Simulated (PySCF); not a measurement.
Compound: C5H14OSi2.
Z-matrix (Å and degrees, PBE0-D3(BJ)/def2-SVP geometry), rows numbered from 1:
```
C 
C   1  1.3366
C   2  1.4905  1  125.79
Si  3  1.8944  2  111.99  1  -105.09
C   4  1.8714  3  110.50  2   -57.37
C   4  1.8688  3  110.12  2   179.03
O   4  1.6658  3  108.46  2    61.31
Si  7  1.6507  4  149.93  3   -29.92
H   1  1.0948  2  121.49  3    -3.08
H   1  1.0928  2  121.39  3   177.30
H   2  1.0980  1  118.09  3  -177.14
H   3  1.1050  2  111.02  1   134.91
H   3  1.1032  2  111.07  1    15.75
H   5  1.1010  4  110.97  3    58.27
H   5  1.1016  4  111.40  3   -62.31
H   5  1.1011  4  110.48  3   177.72
H   6  1.1015  4  111.02  3    61.45
H   6  1.1010  4  110.84  3   -58.75
H   6  1.1010  4  110.81  3  -178.45
H   8  1.4933  7  108.01  4  -173.52
H   8  1.4940  7  111.43  4   -54.14
H   8  1.4944  7  111.03  4    67.75
```

Computed with PySCF at PBE0/pcSseg-1, non-relativistic, on one gas-phase PBE0-D3(BJ)/def2-SVP geometry that isn't relaxed in the solvent. The solvent is an IEF-PCM continuum (cavity from Bondi-type radii × 1.2). Specific hydrogen bonds and non-electrostatic terms are outside this model.

```tsv
run	E − E(gas) (kcal/mol)	HOMO (eV)	HOMO–LUMO gap (eV)	dipole (D)
gas	0.00	-6.99	7.25	1.19
P	-1.91	-6.93	7.25	1.47
Q	-2.21	-6.92	7.25	1.51
```

Q: The runs were made in chloroform and tetrahydrofuran. Which run belongs to which solvent?

A: P = chloroform, Q = tetrahydrofuran. The dielectric constants are 4.711 (chloroform), 7.426 (tetrahydrofuran), and the energy falls further as ε rises. In this model the ground state sees the solvent through ε alone.

Q: How constant is the ratio of the lowering to (ε − 1)/(2ε + 1)?

A: 
```csv
solvent,(ε − 1)/(2ε + 1),E − E(gas) (kcal/mol),ratio (kcal/mol),polarisation term (kcal/mol)
chloroform,0.356,-1.91,-5.4,-2.03
tetrahydrofuran,0.405,-2.21,-5.5,-2.38
```

The ratio changes by +2.1 % in size from chloroform to tetrahydrofuran. The polarisation term is half the interaction of the solute with the induced surface charges.

The run took 80 s of wall time on an Arm Neoverse N1 with one thread (shared host), and the process peaked at 1.3 GiB of memory. This is the whole shielding run at PBE0/pcSseg-1 in tetrahydrofuran, SCF included.
